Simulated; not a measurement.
Consider the substitution at a C–B bond: `NBC1N[SiH2]1` + H–F → `FC1N[SiH2]1` + `BN`.

Gas-phase electronic energies from the program, PBE0-D4/def2-TZVP geometries. CBS: MP2 limit from def2 TZ/QZ plus the TZ coupled-cluster correction, frozen cores. This one scheme is used for every species. Functionals use def2-TZVPP. B3LYP here is the variant with VWN-RPA as its local correlation; programs differ in this. Each species was taken in one conformer, which may not be the lowest.

| level | ΔE (kJ/mol) |
| --- | --- |
| B3LYP-D4 | 71.4 |
| PBE | 69.5 |
| MP2/def2-TZVPP | 97.6 |
| SCS-MP2/def2-TZVPP | 86.1 |

Task: What does CCSD(T)/CBS give? (An estimate is asked.)

Result: Computed: +91.1 kJ/mol. The listed levels differ from it by -19.7, -21.6, 6.5, -5.0 kJ/mol.

Largest T1 diagnostic among the species: 0.013.

In def2-TZVPP, CCSD(T) changes the Hartree–Fock value by +27.4 kJ/mol (the triples alone add +3.1 kJ/mol) and MP2 changes it by +38.4 kJ/mol. The D4 term adds +9.2 kJ/mol with B3LYP and +5.2 kJ/mol with PBE0; it sums over pairs of atoms, weighted by their polarisabilities, and B3LYP, whose exchange is more repulsive, gets the larger term. From PBE to PBE0 (25 % exact exchange), in def2-TZVPP and without D4, ΔE moves by +5.5 kJ/mol.

CCSD(T)/CBS has its own doubt, a few kJ/mol and more with outer-core shells, so smaller differences from it don't rank the levels.

Wall-clock times of runs on species here (2 to 12 atoms): PBE0-D4/def2-TZVPP single point (4 runs), 0.15 to 3.7 s each; CCSD(T)/def2-TZVPP single point (4 runs), 0.25 s to 2.2 min each. They ran on 2 to 4 threads of Arm Neoverse V1 or Arm Neoverse V2 (where recorded). Some hosts were shared, so the times are rough. The program was a development build.
